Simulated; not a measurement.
Stretching the C1–H4 bond in dimethyl selenide (SMILES C[Se]C) (multiplicity 1 held, fragments rigid). Energies count from the point at 1.088 Å.
Geometry at that point (charge 0, multiplicity 1):
```csv
atom,x (Å),y (Å),z (Å)
C,1.4414,-0.2539,0.8300
Se,0.0135,0.1222,-0.4606
C,-1.4883,-0.1695,0.7664
H,1.3560,-1.2746,1.1969
H,2.3854,-0.1353,0.3023
H,1.3958,0.4525,1.6562
H,-1.4777,-1.1930,1.1354
H,-2.4001,0.0025,0.1984
H,-1.4379,0.5341,1.5947
```

Restricted levels (R-, RO-) in cc, def2 and unpolarised 6-31G sets keep to the state of the molecule at rest. Unrestricted levels (U-) break spin symmetry where that is lower. Active spaces are followed from a long bond inwards. Curves can end on different states.

Cores are frozen in the correlated methods. Filled d and f shells under p-block atoms count as core.

The values were computed with Gaussian orbitals. Values without a source in brackets are computed.

```csv
level,energy at R = 3.482 Å (kcal/mol)
R-HF/cc-pVDZ,179.29
U-HF/cc-pVDZ,86.63
R-MP2/cc-pVDZ,137.15
U-MP2/cc-pVDZ,105.94
R-SCS-MP2/cc-pVDZ,131.83
R-CCSD/cc-pVDZ,119.22
R-CCSD(T)/cc-pVDZ,93.03
"CASSCF(2,2)/cc-pVDZ",___
"FIC-MRCISD+Q on CASSCF(2,2)/cc-pVDZ",105.64
```

At this length restricted coupled cluster breaks down on its closed-shell reference: R-CCSD ends too high and the perturbative triples pull R-CCSD(T) too low (compare FIC-MRCISD+Q), so both values show a failure of the method and not the bond's true energy.

Question: Some entries are withheld; supply them.

Answer: 
- CASSCF(2,2)/cc-pVDZ, energy at R = 3.482 Å (kcal/mol): 98.27

Doubts at one or more of the structures used: a restricted determinant that unrestricted orbitals would lower (R-HF/cc-pVDZ, R-MP2/cc-pVDZ, R-SCS-MP2/cc-pVDZ, R-CCSD/cc-pVDZ, R-CCSD(T)/cc-pVDZ); a spin-contaminated determinant (U-HF/cc-pVDZ, U-MP2/cc-pVDZ); other coupled-cluster roots lie near (R-CCSD/cc-pVDZ, R-CCSD(T)/cc-pVDZ); T1 above 0.05 (R-CCSD/cc-pVDZ, R-CCSD(T)/cc-pVDZ).
